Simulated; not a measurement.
Molecular dynamics of ClH3Sn

input.yaml

```yaml
crystal:
  periodic: [false, false, false]
  atoms:
    - { symbol: Sn, position_ang: [0.000386, 0.0, -0.050279] }
    - { symbol: Cl, position_ang: [0.000117, 0.0, 2.327219] }
    - { symbol: H, position_ang: [1.653887, 0.0, -0.534838] }
    - { symbol: H, position_ang: [-0.826295, 1.431916, -0.535151] }
    - { symbol: H, position_ang: [-0.826295, -1.431916, -0.535151] }
basis:
  gaussian: { orbitals: def2-SVP }
hamiltonian:
  xc: pbe
  dispersion: d4
md:
  timestep: 1.0
  n_steps: 500
  ensemble: nve
  temperature: 700.0
  initial_velocities: maxwell_boltzmann
  seed: 393027
```

Command:

```bash
$ dft run input.yaml --threads 1 --pin off --max-ram 2048MiB --backend cpu --events-out ev --progress --plain --runs-dir out
```

It starts from a relaxed structure.

Output, in part (step lines, the closing report, with atoms numbered from 0):

```
md step     0: t =     0.00 fs  T =   700.0 K  F+E_penalty+E_count = -18393.91415747 eV  E_kin = 0.271446 eV  conserved = -18393.64271148 eV  (23 SCF iters)
[... lines left out ...]
Total energy: -18393.75429598 eV, -675.9580026429 hartree
Atom 0 at    -0.001521     0.001169    -0.052214 Å, force    -0.158405    -0.693038    -0.690851 eV/Å
Atom 1 at     0.005016    -0.001094     2.340859 Å, force    -0.005972     0.097351    -0.281383 eV/Å
Atom 2 at     1.682324     0.018957    -0.626091 Å, force    -0.513867    -0.081346     0.293139 eV/Å
Atom 3 at    -0.771010     1.462638    -0.709320 Å, force     0.106325    -0.490409     0.368800 eV/Å
Atom 4 at    -0.857685    -1.580799    -0.521563 Å, force     0.571919     1.167441     0.310295 eV/Å
Dipole moment:    -0.010293     0.027738    -0.437679 e Å
```

The steps, from the saved trajectory:

```csv
time (fs),T (K),potential energy less start (eV),conserved less start (meV/atom)
0,700,0.000,0.00
16,344,0.141,0.64
32,126,0.228,1.10
48,171,0.210,1.06
64,427,0.109,0.54
80,576,0.048,0.03
96,337,0.144,0.75
112,91,0.243,1.36
128,474,0.089,0.19
144,631,0.028,0.20
160,200,0.198,0.86
176,144,0.221,1.14
192,226,0.189,0.92
208,531,0.067,0.28
224,535,0.064,0.10
240,175,0.210,1.24
256,215,0.193,0.87
272,616,0.033,0.04
288,464,0.094,0.49
304,129,0.226,1.02
320,182,0.206,1.10
336,313,0.154,0.70
352,625,0.029,0.04
368,356,0.136,0.55
384,132,0.227,1.34
400,438,0.103,0.27
416,593,0.043,0.24
432,275,0.169,0.79
448,119,0.231,1.08
464,266,0.173,0.94
480,474,0.090,0.34
496,562,0.054,0.10
```

The run went to its last step. The conserved energy stayed within 1.5 meV per atom of its start (net change 0.87 meV per atom), so the integration is sound. Over the second half the temperature averaged 0.50 of the 700 K drawn at the start: a run that starts near a minimum puts about half its kinetic energy into the potential. A run of 0.5 ps of so small a system gives no equilibrium averages.

The same pairs are bonded in the first frame and the last. Pairs count as bonded within 1.25 times the sum of covalent radii (0.12 Å more for H–H).

Last frame:

```xyz
5
Properties=species:S:1:pos:R:3
Sn -0.002 0.001 -0.052
Cl 0.005 -0.001 2.341
H 1.682 0.019 -0.626
H -0.771 1.463 -0.709
H -0.858 -1.581 -0.522
```

Time of the run: 10 min on 1 thread of Arm Neoverse V1 (shared host), peak memory 0.099 GiB.
